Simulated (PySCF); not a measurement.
**Polarisability and C₆ of Rn (radon, neutral)**

[Rn], closed-shell 1S. All numbers are calculated (PySCF 2.14, scalar relativity through the core potential, in aug-cc-pV5Z-PP with ECP60MDF). Coupled (time-dependent) response in atomic units; α is the mean over directions.

```json
{"method": "BP86", "mean α (bohr³)": "35.64", "C₆ (like pair)": "438.8", "S(−4)": "228.1"}
```

S(−4) is the Cauchy moment in α(ω) = α(0) + S(−4) ω² + …

Reference α: 35 ± 2 bohr³ (recommended; Schwerdtfeger and Nagle, table of static dipole polarizabilities (2023 update)). Published C₆: 408.0 (Gould and Bucko (2016)).

α(iu) at BP86:

| u (hartree) | α(iu) (bohr³) |
| --- | --- |
| 0 | 35.64 |
| 0.0500 | 35.09 |
| 0.100 | 33.55 |
| 0.200 | 28.84 |
| 0.300 | 23.80 |
| 0.500 | 16.04 |
| 0.750 | 10.40 |
| 1.00 | 7.294 |
| 1.50 | 4.265 |
| 2.00 | 2.878 |
| 3.00 | 1.625 |
| 5.00 | 0.7458 |

A single London oscillator, α(iu) = α/(1 + u²/ω²), gives C₆ = (3/4) ω α². Matching the computed C₆ needs ω = 4 × 438.8 / (3 × 35.64²) = 0.461 hartree.

Energies and moments cover only the electrons outside the core potential. Spin-orbit coupling, which splits the p, d and f shells strongly at this Z, is absent.
